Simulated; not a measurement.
The gradient vanishes at this geometry of Cl3Cu3 (point group D3h).

```xyz
6

Cu     0.0000     0.6140    -1.3782
Cl     0.0000    -1.4640    -2.0294
Cu     0.0000    -1.5172     0.1476
Cl     0.0000     2.4727    -0.2435
Cu     0.0000     0.8697     1.2305
Cl     0.0000    -1.0423     2.2729
```
Charge 0, spin multiplicity 1.

### Question
A frequency calculation with PBE0-D3(BJ)/def2-TZVP, restricted as run follows. What does it show?

### Answer
Minimum. Vibrational wavenumbers (cm⁻¹): 79, 79, 110, 111, 111, 155 (the lowest ones). The finite-difference Hessian keeps the D3 coordination weights fixed.
